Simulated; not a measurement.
**Reading a saddle point**

A first-order saddle point of BSiH5Cl2O, closed shell, PBE0-D4/def2-TZVP, with one imaginary mode of 1371i cm⁻¹:

```xyz
10
angstrom
B -0.6658 0.6298 -0.1722
O 0.3929 1.7425 -0.3435
Cl -1.6138 0.3814 -1.6662
Cl -1.5714 0.8350 1.3753
H 0.7637 0.5930 -0.1081
Si 0.4633 -1.2697 0.0672
H 0.4145 2.2742 0.4642
H 1.3519 -1.3718 1.2585
H -0.7370 -2.1109 0.2721
H 1.2016 -1.7035 -1.1471
```

Program: an electronic-structure code. Basis: def2-TZVPP and def2-QZVPP. Cores are frozen in the correlated methods. Extrapolation: Hartree–Fock as exp(−7.88 √X), correlation as X^−2.97.

(1) Which contacts change along the imaginary mode, and what lies on either side? (A judgement: the text doesn't fix the answer.)

(2) Which side is lower, and how far does the saddle lie above each? (To be estimated.)

No T1 diagnostic of these runs exceeds 0.012.

Results:

(1) Computed: The step is BHCl₂O ([OH][B]([Cl])[Cl]) + SiH₄ → BSiH₃Cl₂ ([SiH3][B]([Cl])[Cl]) + H₂O (still joined by a long B–O bond), with the molecules in contact on both sides. Shortening one way: B1–Si6, O2–H5; lengthening the same way: B1–O2, H5–Si6.
```
  pair  one side (Å)  saddle (Å)  other side (Å)
B1–Si6          3.88        2.22            2.02
 O2–H5          3.22        1.23            0.97
 B1–O2          1.34        1.55            1.67
H5–Si6          1.49        1.89            3.62
```

(2) The calculation gives: The side with B1–O2, H5–Si6 short is lower by 110.5 kJ/mol; the saddle lies 239.1 kJ/mol above it and 128.6 kJ/mol above the other (CCSD(T) at an estimated basis limit (MP2 extrapolated from triple and quadruple zeta, plus CCSD(T) − MP2 in triple zeta); electronic energies).

Labels in which every atom is bracketed show which atoms are joined, not bond orders.

For scale, one of the runs: CCSD(T)/def2-TZVPP, 258 basis functions, launched by `dft run in.yaml --threads 8 --pin off --events-out ev --progress --plain --max-ram 19148MiB`. Hardware: 8 CPU threads of an AMD EPYC 9R45, shared host. Wall time 26 s; peak host memory 5.6 GiB.
